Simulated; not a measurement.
HTe, charge +1, singlet, at a GFN2-xTB geometry (a state made from the parent by changing its charge) (core potentials on Te); SVWN5/def2-SVP.

The input:
Input:
```yaml
crystal:
  periodic: [false, false, false]
  atoms:
    - {symbol: Te, position_ang: [-0.00000000, -0.00000000, -0.03170929]}
    - {symbol: H, position_ang: [0.00000000, 0.00000000, 1.64888305]}
basis:
  gaussian:
    orbitals: def2-SVP
hamiltonian:
  xc: {name: SVWN5}
total_charge: 1
```

It wrote (shortened):

```
Functional definition: SVWN5
378 factors; their error is unknown
mean field evaluation 1: about -7286.5225 eV, gradient 1.2e1 eV
mean field evaluation 2: about -7286.6861 eV, gradient 1.0e1 eV
mean field evaluation 4: about -7286.9331 eV, gradient 5.3e0 eV
mean field evaluation 8: about -7286.8485 eV, gradient 6.9e0 eV
mean field evaluation 16: about -7286.8103 eV, gradient 7.4e0 eV
mean field -7287.04887813 eV, -267.7941069322 hartree, gradient 1.6e-5 eV, S^2 0.000000; 2 other end points of the search recorded, 0 dependent functions left out
reference -7287.04889833 eV, -267.7941076743 hartree; 12, 12 occupied and 19, 19 virtual orbitals, 378 factors
Total energy: -7287.04889833 eV, -267.7941076743 hartree
```
